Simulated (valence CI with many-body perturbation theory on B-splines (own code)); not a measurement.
Hs XCV: electric-dipole lines

Method: valence CI with perturbative core correlation (CI+MBPT): four valence electrons over a frozen Dirac-Fock core [Ne], radial functions for each j: 11 s, 11 p, 9 d, 7 f, 5 g, 2 h, 1 i, with the one-electron correlation potential Σ1, the two-electron term Σ2, the three-electron term Σ3, Breit, model QED; selected CI, second order for the rest (own B-spline code, finite nucleus).

The last digits are not significant, and no measured levels were compared; by estimate large intervals hold to a few tenths of a per cent, small ones and those within an open d or f shell to about a per cent.

Lines 51 to 100 of 274 in falling wavelength, among levels below 458.86 Ry, chosen from the strongest by gf and those to the six lowest levels. Wavelengths and rates use the calculated energies. Electric multipoles are in the length gauge, E1 and E2 with the static RPA response of the core. Weak lines are less certain than strong ones. Lines between different terms over intervals too small for the method are left out, as are lines whose strength nearly cancels. The highest levels of a list are the least certain.

Levels are named by their leading jj configuration (3d3/2^4 stands for four electrons in 3d with j = 3/2), which in mixed levels can hold well under half, so a name can repeat and another be missing. Letters in brackets count levels of one name in rising energy.

```tsv
λ vac (Å)	Upper	Lower	A (s⁻¹)	S (a.u.)
34.70	(3p1/2^2 3p3/2 3d3/2) J=2	(3s 3p1/2 3p3/2 3d3/2) J=2 [b]	4.60e+10	4.74e-03
34.66	(3s 3p1/2 3d3/2^2) J=3	(3s 3p1/2 3p3/2 3d3/2) J=4	9.91e+10	1.42e-02
34.57	(3s 3p1/2 3p3/2 3d3/2) J=2 [e]	(3s^2 3p3/2 3d3/2) J=3	6.20e+10	6.32e-03
34.49	(3s 3p1/2 3p3/2 3d3/2) J=2 [b]	(3s 3p1/2 3p3/2^2) J=3	1.60e+11	1.61e-02
33.98	(3s 3p1/2^2 3d3/2) J=1	(3s 3p1/2^2 3p3/2) J=2	2.02e+10	1.18e-03
33.90	(3p1/2^2 3p3/2 3d3/2) J=1	(3s 3p1/2 3p3/2 3d3/2) J=2 [b]	1.75e+11	1.01e-02
32.79	(3s 3p1/2^2 3d3/2) J=2	(3s 3p1/2^2 3p3/2) J=2	1.58e+10	1.37e-03
31.85	(3p1/2^2 3p3/2 3d3/2) J=3	(3s 3p1/2 3p3/2 3d3/2) J=4	8.85e+10	9.87e-03
31.79	(3p1/2^2 3p3/2 3d3/2) J=2	(3s 3p1/2 3p3/2 3d3/2) J=3 [a]	7.75e+10	6.14e-03
28.58	(3s^2 3p1/2 3d3/2) J=1	(3s^2 3p1/2 3p3/2) J=2	3.06e+10	1.06e-03
27.77	(3s^2 3p1/2 3d3/2) J=1	(3s^2 3p1/2 3p3/2) J=1	2.21e+09	7.00e-05
16.75	(3s 3p1/2 3p3/2 3d5/2) J=2 [b]	(3s^2 3p3/2 3d3/2) J=2	2.21e+11	2.57e-03
16.52	(3s 3p1/2^2 3d5/2) J=2	(3s^2 3p1/2 3d3/2) J=1	4.08e+11	4.54e-03
16.33	(3s 3p1/2 3p3/2 3d5/2) J=4 [b]	(3s^2 3p3/2 3d3/2) J=3	1.96e+11	3.79e-03
15.98	(3s 3p1/2 3p3/2 3d5/2) J=4 [c]	(3s^2 3p3/2 3d3/2) J=3	8.93e+10	1.62e-03
15.96	(3s 3p1/2 3p3/2 3d5/2) J=3 [d]	(3s^2 3p3/2 3d3/2) J=2	1.39e+11	1.95e-03
15.82	(3s 3p1/2 3p3/2 3d5/2) J=1 [a]	(3s 3p1/2 3p3/2^2) J=1 [b]	3.44e+11	2.02e-03
15.45	(3s 3p1/2 3p3/2 3d5/2) J=3 [d]	(3s^2 3p3/2 3d3/2) J=3	1.17e+11	1.50e-03
15.36	(3s 3p1/2 3p3/2 3d5/2) J=1 [b]	(3s 3p1/2 3p3/2^2) J=1 [b]	2.74e+11	1.47e-03
15.20	(3s 3p1/2^2 3d5/2) J=3	(3s^2 3p1/2 3d3/2) J=2	6.40e+10	7.76e-04
15.02	(3s 3p1/2 3p3/2 3d5/2) J=2 [b]	(3s 3p1/2 3p3/2^2) J=2 [b]	7.23e+11	6.05e-03
14.94	(3s 3p1/2 3p3/2 3d5/2) J=1 [c]	(3s 3p1/2 3p3/2^2) J=1 [b]	8.64e+11	4.27e-03
14.90	(3s^2 3d3/2 3d5/2) J=3	(3s^2 3p3/2 3d3/2) J=2	2.40e+12	2.74e-02
14.89	(3s^2 3p3/2 3d5/2) J=2	(3s^2 3p3/2^2) J=2	1.68e+12	1.37e-02
14.89	(3s 3p1/2 3p3/2 3d5/2) J=3 [c]	(3s 3p1/2 3p3/2^2) J=2 [b]	5.36e+11	6.12e-03
14.88	(3s 3p1/2 3p3/2 3d5/2) J=0	(3s 3p1/2 3p3/2^2) J=1 [b]	2.54e+12	4.13e-03
14.83	(3s 3p1/2 3p3/2 3d5/2) J=1 [a]	(3s 3p1/2 3p3/2^2) J=0	7.26e+11	3.50e-03
14.78	(3s^2 3p1/2 3d5/2) J=2	(3s^2 3p1/2 3p3/2) J=2	3.18e+11	2.54e-03
14.75	(3s 3p1/2 3p3/2 3d5/2) J=3 [b]	(3s 3p1/2 3p3/2^2) J=3	1.76e+12	1.95e-02
14.75	(3s 3p1/2^2 3d5/2) J=2	(3s^2 3p1/2 3d3/2) J=2	4.15e+09	3.28e-05
14.72	(3s 3p1/2 3p3/2 3d5/2) J=2 [a]	(3s 3p1/2 3p3/2^2) J=2 [a]	1.64e+12	1.29e-02
14.70	(3s^2 3p1/2 3d5/2) J=3	(3s^2 3p1/2 3p3/2) J=2	2.33e+12	2.56e-02
14.68	(3s 3p1/2^2 3d5/2) J=2	(3s 3p1/2^2 3p3/2) J=1	1.57e+12	1.22e-02
14.66	(3s^2 3d3/2 3d5/2) J=2	(3s^2 3p3/2 3d3/2) J=2	9.90e+11	7.70e-03
14.63	(3s 3p1/2 3p3/2 3d5/2) J=2 [d]	(3s 3p1/2 3p3/2^2) J=1 [b]	2.92e+12	2.25e-02
14.62	(3s^2 3p3/2 3d5/2) J=1	(3s^2 3p3/2^2) J=0	2.60e+12	1.20e-02
14.61	(3s 3p1/2 3p3/2 3d5/2) J=4 [b]	(3s 3p1/2 3p3/2^2) J=3	1.43e+12	1.98e-02
14.60	(3s^2 3d3/2 3d5/2) J=2	(3s^2 3p3/2 3d3/2) J=1	1.82e+12	1.40e-02
14.57	(3s^2 3p1/2 3d5/2) J=2	(3s^2 3p1/2 3p3/2) J=1	2.45e+12	1.87e-02
14.54	(3s 3p1/2^2 3d5/2) J=3	(3s 3p1/2^2 3p3/2) J=2	2.19e+12	2.33e-02
14.54	(3s 3p1/2 3p3/2 3d5/2) J=2 [c]	(3s 3p1/2 3p3/2^2) J=1 [a]	2.47e+12	1.88e-02
14.50	(3s 3p1/2 3p3/2 3d5/2) J=2 [b]	(3s 3p1/2 3p3/2^2) J=3	5.01e+11	3.77e-03
14.49	(3s^2 3d3/2 3d5/2) J=1	(3s^2 3p3/2 3d3/2) J=1	1.23e+12	5.53e-03
14.47	(3s^2 3d3/2 3d5/2) J=1	(3s^2 3p3/2 3d3/2) J=0	1.33e+12	5.98e-03
14.47	(3s 3p1/2 3p3/2 3d5/2) J=3 [a]	(3s 3p1/2 3p3/2^2) J=2 [a]	3.39e+12	3.55e-02
14.47	(3s 3p1/2 3p3/2 3d5/2) J=1 [c]	(3s 3p1/2 3p3/2^2) J=1 [a]	1.59e+12	7.14e-03
14.46	(3s^2 3d3/2 3d5/2) J=3	(3s^2 3p3/2 3d3/2) J=3	2.94e+11	3.06e-03
14.44	(3s 3p1/2 3p3/2 3d5/2) J=2 [c]	(3s 3p1/2 3p3/2^2) J=2 [b]	8.25e+11	6.13e-03
14.43	(3s 3p1/2 3p3/2 3d5/2) J=1 [b]	(3s 3p1/2 3p3/2^2) J=0	1.51e+12	6.71e-03
14.39	(3s^2 3p3/2 3d5/2) J=3	(3s^2 3p3/2^2) J=2	4.50e+12	4.63e-02
```

Run time: the run behind this took 3.3 min of wall time on one thread of Arm Neoverse V1. The host was shared, so the time is rough.
